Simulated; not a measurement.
C2H9AlGe can be A, `[CH3][AlH][GeH2][CH3]`, or B, `C[CH]([AlH2])[GeH3]`.

Isolated molecules relaxed with PBE0-D4/def2-TZVP; ΔE leaves out vibrations. CCSD(T)/CBS is the MP2 limit (def2-TZVPP, def2-QZVPP) plus CCSD(T) − MP2 in def2-TZVPP, frozen cores. Functionals use def2-TZVPP. For Ge outer-core shells are correlated without core-valence functions, which leaves a few kJ/mol of doubt a bond. Scalar relativity is left out up to krypton. Each species was taken in one conformer, which may not be the lowest.

(1) Which is lower in electronic energy at CCSD(T)/CBS, and by how much? (Best estimate.)

(2) Give E(B) − E(A) in kJ/mol with ωB97M-V, CCSD(T)/def2-TZVPP, HF/def2-TZVPP, MP2/def2-TZVPP, PBE0-D4, PBE-D4, CCSD/def2-TZVPP. (Estimate.)

Largest T1 diagnostic: 0.011.

Answers

(1) The program gave: A, by 77.0 kJ/mol.

(2) Computed: ωB97M-V 77.2, CCSD(T)/def2-TZVPP 77.1, HF/def2-TZVPP 77.5, MP2/def2-TZVPP 73.9, PBE0-D4 84.5, PBE-D4 86.3, CCSD/def2-TZVPP 78.2. None reverses the order clearly.

The D4 term adds −7.0 kJ/mol with B3LYP and −3.4 kJ/mol with PBE0; it sums over pairs of atoms, weighted by their polarisabilities, and B3LYP, whose exchange is more repulsive, gets the larger term.

B3LYP here is the variant with VWN-RPA as its local correlation; programs differ in this.

Wall times of runs on species here (13 atoms): PBE-D4/def2-TZVPP single point (2 runs), 2.8 to 3.2 s each; wB97M-V/def2-TZVPP single point (2 runs), 15 s each; MP2/def2-QZVPP single point (2 runs), 30 to 33 s each; CCSD(T)/def2-TZVPP single point (2 runs), 3.9 to 4.2 min each. They ran on 4 threads of Arm Neoverse V1 or Arm Neoverse V2. The hosts were shared with other jobs. The program was a development build.
